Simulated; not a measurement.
Input:

Input:
```yaml
crystal:
  periodic: [false, false, false]
  atoms:
    - {symbol: C, position_ang: [-1.43119012, 0.04616136, 0.29601385]}
    - {symbol: C, position_ang: [-0.26398690, 0.33327274, -0.64274617]}
    - {symbol: C, position_ang: [1.05235227, -0.06931848, -0.11434351]}
    - {symbol: O, position_ang: [1.20642998, -0.59780389, 1.04314443]}
    - {symbol: O, position_ang: [2.07992877, 0.11652810, -0.83791225]}
    - {symbol: H, position_ang: [-1.34349144, 0.59704645, 1.23116091]}
    - {symbol: H, position_ang: [-1.53485439, -1.01858148, 0.49786249]}
    - {symbol: H, position_ang: [-2.35385008, 0.37050671, -0.17689710]}
    - {symbol: H, position_ang: [-0.40566270, -0.16322523, -1.61033490]}
    - {symbol: H, position_ang: [-0.21417305, 1.40099858, -0.89000820]}
    - {symbol: H, position_ang: [2.93750062, -0.16190475, -0.45373905]}
    - {symbol: H, position_ang: [0.38799744, -0.72319826, 1.56638508]}
basis:
  gaussian:
    orbitals: def2-TZVP
hamiltonian:
  xc: b3lyp
  dispersion: d3bj
total_charge: 1
relax: {f_tol: 0.002, max_steps: 150}
```

Which total energy does the run end on?

-268.84780 Eh (B3LYP-D3(BJ)/def2-TZVP). The basis has 197 functions. The run takes very roughly 80 core-seconds.

It need not be the lowest isomer of its formula.
